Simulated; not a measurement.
[Co(CNH)6]2+ (C₆H₆CoN₆²⁺), relaxed as a quartet with UKS r2SCAN-D4/def2-SVP, starting from the r2SCAN-D4/def2-SVP geometry of the charge +2 doublet. Force threshold 0.03 eV/Å.

At r2SCAN-D4/def2-SVP a doublet of charge 2 lies 1.36 eV below the quartet, each at its own geometry.

Start:

```csv
atom,x (Å),y (Å),z (Å)
Co1,0.000,0.001,0.001
C2,-1.685,0.843,-0.023
N3,-2.724,1.362,-0.038
H4,-3.631,1.816,-0.050
C5,1.684,-0.841,0.028
N6,2.723,-1.362,0.045
H7,3.630,-1.815,0.060
C8,0.020,-0.016,-1.882
N9,0.032,-0.027,-3.044
H10,0.042,-0.036,-4.058
C11,-0.021,0.017,1.885
N12,-0.034,0.028,3.047
H13,-0.045,0.036,4.061
C14,-0.978,-1.959,0.008
N15,-1.494,-3.001,0.008
H16,-1.944,-3.911,0.009
C17,0.977,1.958,-0.008
N18,1.497,2.999,-0.019
H19,1.951,3.907,-0.028
```

| step | energy (eV) | largest force component (eV/Å) | SCF passes |
| --- | --- | --- | --- |
| 1 | -52840.3678 | 2.555 | 57 |
| 2 | -52841.1901 | 1.667 | 42 |
| 3 | -52841.5259 | 1.884 | 71 |
| 4 | -52841.5788 | 1.150 | 44 |
| 5 | -52841.6058 | 0.071 | 41 |
| 6 | -52841.6070 | 0.067 | 39 |
| 7 | -52841.6077 | 0.002 | 29 |

Force components are those of the run's own axes.

End:

```xyz
19

Co    0.0001   -0.0006   -0.0003
C    -1.9375    0.9145   -0.0735
N    -2.9892    1.4074   -0.1185
H    -3.9074    1.8379   -0.1573
C     1.9379   -0.9151    0.0731
N     2.9900   -1.4072    0.1181
H     3.9085   -1.8370    0.1568
C     0.0040    0.0405   -2.1439
N     0.0035    0.0693   -3.3059
H     0.0035    0.0939   -4.3204
C    -0.0035   -0.0413    2.1433
N    -0.0026   -0.0693    3.3053
H    -0.0023   -0.0931    4.3199
C    -0.9940   -1.8994    0.0484
N    -1.5370   -2.9266    0.0799
H    -2.0106   -3.8237    0.1067
C     0.9934    1.8988   -0.0483
N     1.5353    2.9267   -0.0788
H     2.0079    3.8244   -0.1047
```

By distances, no bond broke or formed. The bond that changes most is Co1–C2, from 1.88 to 2.14 Å (atoms count from 1).

No frequencies were taken in this run, so the end may be a saddle point.

Hardware: 2 threads of AMD EPYC 7R13 on a shared host and a share (18 GiB) of an NVIDIA H100 80GB HBM3. Wall time 21 s, peak host memory 0.97 GiB.
